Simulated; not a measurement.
`O=C1OC1[SiH3]` at its PBE0-D4/def2-TZVP geometry, where that method's forces vanish. The species carries charge 0 and has multiplicity 1.

```xyz
9

O    -1.4217   -0.9889    2.0699
C    -1.1823   -0.6707    0.9582
O    -1.7640   -0.0346   -0.0420
C    -0.3432   -0.5896   -0.2171
Si    1.0078    0.7033   -0.4341
H    -0.3418   -1.4644   -0.8660
H     0.8943    1.2989   -1.7878
H     0.8403    1.7388    0.6114
H     2.3107    0.0071   -0.2925
```

Q: What forces (eV/Å) does r2SCAN-D4/def2-TZVPP give on these atoms? (Estimate.)

A: The calculation gave: 
```
O1  -0.107 -0.123  0.446
C2   0.196 -0.059 -0.077
O3  -0.585  0.342 -0.221
C4   0.518 -0.151 -0.121
Si5 -0.005 -0.001 -0.012
H6  -0.009 -0.007 -0.013
H7   0.012  0.000  0.026
H8   0.003 -0.019 -0.022
H9  -0.022  0.018 -0.005
```

Wall times of runs on this molecule (9 atoms): PBE0-D4/def2-TZVPP single point, 4.1 s; PBE0-D4/def2-TZVP vibrational analysis, 3 min. They ran on 2 threads of Arm Neoverse V1. The hosts were shared with other jobs. The program was a development build.
